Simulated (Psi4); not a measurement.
cyclohexane (C$_{6}$H$_{12}$), singlet, geometry from GFN2-xTB; B3LYP/6-31G run with Psi4 1.11.

A correct input:

Input for Psi4:
```
memory 2 GB

molecule {
0 1
  C    -0.66197397    1.12297663   -0.67366385
  C     0.75407601    1.25299157   -0.12037658
  C     1.45787052   -0.10080089   -0.13252080
  C     0.66197397   -1.12297663    0.67366385
  C    -0.75407601   -1.25299157    0.12037658
  C    -1.45787052    0.10080089    0.13252080
  H    -0.61416414    0.80216226   -1.71711692
  H    -1.16380661    2.09274194   -0.64468925
  H     1.32141866    1.97319664   -0.71413349
  H     0.70833863    1.62726918    0.90520925
  H     1.55338037   -0.44915229   -1.16379724
  H     2.46383348   -0.00147979    0.28135615
  H     1.16380661   -2.09274194    0.64468925
  H     0.61416414   -0.80216226    1.71711692
  H    -1.32141866   -1.97319664    0.71413349
  H    -0.70833863   -1.62726918   -0.90520925
  H    -1.55338037    0.44915229    1.16379724
  H    -2.46383348    0.00147979   -0.28135615
}

set basis 6-31g

energy('b3lyp')
print_variables()
```

It converges to -235.82046 Eh.

Edit:
```diff
-}
```

What does the program do after this edit?

The molecule block isn't closed. The program stops before any SCF cycle: `SyntaxError: '{' was never closed`.

Edit:
```diff
 0 1
-  C    -0.66197397    1.12297663   -0.67366385
-  C     0.75407601    1.25299157   -0.12037658
-  C     1.45787052   -0.10080089   -0.13252080
-  C     0.66197397   -1.12297663    0.67366385
-  C    -0.75407601   -1.25299157    0.12037658
-  C    -1.45787052    0.10080089    0.13252080
-  H    -0.61416414    0.80216226   -1.71711692
-  H    -1.16380661    2.09274194   -0.64468925
-  H     1.32141866    1.97319664   -0.71413349
-  H     0.70833863    1.62726918    0.90520925
-  H     1.55338037   -0.44915229   -1.16379724
-  H     2.46383348   -0.00147979    0.28135615
-  H     1.16380661   -2.09274194    0.64468925
-  H     0.61416414   -0.80216226    1.71711692
-  H    -1.32141866   -1.97319664    0.71413349
-  H    -0.70833863   -1.62726918   -0.90520925
-  H    -1.55338037    0.44915229    1.16379724
-  H    -2.46383348    0.00147979   -0.28135615
+C    -1.25094950    2.12211828   -1.27304018
+C     1.42499714    2.36781090   -0.22747877
+C     2.75497601   -0.19048608   -0.25042802
+C     1.25094950   -2.12211828    1.27304018
+C    -1.42499714   -2.36781090    0.22747877
+C    -2.75497601    0.19048608    0.25042802
+H    -1.16060202    1.51586698   -3.24488070
+H    -2.19927575    3.95470912   -1.21828612
+H     2.49711936    3.72880124   -1.34951671
+H     1.33856601    3.07509308    1.71059757
+H     2.93546347   -0.84877482   -2.19925805
+H     4.65597049   -0.00279640    0.53168607
+H     2.19927575   -3.95470912    1.21828612
+H     1.16060202   -1.51586698    3.24488070
+H    -2.49711936   -3.72880124    1.34951671
+H    -1.33856601   -3.07509308   -1.71059757
+H    -2.93546347    0.84877482    2.19925805
+H    -4.65597049    0.00279640   -0.53168607
 }
```

What happens when this is run?

Coordinates in bohr were typed where the program reads ångström. The run ends without an error, but with the wrong result: -233.37804 Eh against -235.82046 Eh for the correct input (2.44 Eh). Signs: nuclear repulsion 136.25 Eh in place of 257.47 Eh.

Edit:
```diff
+symmetry d2h
 }
```

Predict the outcome of the edited job.

A point group was forced that the molecule lacks. The program stops before any SCF cycle: `Fatal Error: User specified point group (D2h) is not a subgroup of the highest`.

Edit:
```diff
 set basis 6-31g
+set docc [25, 1]
```

Predict the outcome of the edited job.

docc doesn't fit the electrons and irreps. The program stops before any SCF cycle: `Fatal Error: Got 26 alpha electrons, expected 24.`.
